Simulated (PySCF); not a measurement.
Isomers of C4H14GaN. Theory: PBE0-D3(BJ)/def2-SVP geometry optimisation, gas phase in PySCF. One conformer each; no zero-point energy, no entropy. No frequencies were run at this level. Point groups hold within 0.08 Å.

Question: Rank from lowest to highest electronic energy at this level (kcal/mol).
A. `[CH3:1][CH2:2][N+:3]([CH3:4])([CH3:5])[GaH3-:6]` with C1–C2–N3–C4 177°
B. `[CH3:1][CH2:2][CH2:3][N@H+:4]([CH3:5])[GaH3-:6]` with C1–C2–C3–N4 180°, C2–C3–N4–C5 -171°

Answer: B (0.0), A (5.3).

As drawn, the lower has an N–H bond, which the higher lacks.

```csv
SMILES,E (Eh),E rel (kcal/mol),dipole (D),point group,"A, B, C (MHz)"
CCC[N@H+](C)[GaH3-],-2139.54640,0.0,5.00,C1,"3043, 1172, 899.5"
CC[N+](C)(C)[GaH3-],-2139.53796,5.3,4.82,C1,"2715, 1645, 1334"
```

Question: How do the relative energies change in single points at PBE0/aug-cc-pVDZ (no added dispersion term) on the same geometries?

Answer: 
```
             SMILES  PBE0-D3(BJ)/def2-SVP (kcal/mol)  PBE0/aug-cc-pVDZ (kcal/mol)  shift
CCC[N@H+](C)[GaH3-]                              0.0                          0.0    0.0
CC[N+](C)(C)[GaH3-]                              5.3                          6.2   +0.9
```

Each column counts from its own lowest isomer. The order is unchanged; the largest shift is 0.9 kcal/mol.

Wall-clock times with 20 atoms in the input: TDDFT PBE0/aug-cc-pVDZ (2 runs), 60 to 98 s each; PBE0-D3(BJ)/def2-SVP geometry optimisation (2 runs), 2.2 to 3.4 min each. They ran on one thread of Intel Xeon Platinum 8259CL (where recorded). Each time covers all that its run computed. Some hosts were shared with other jobs.
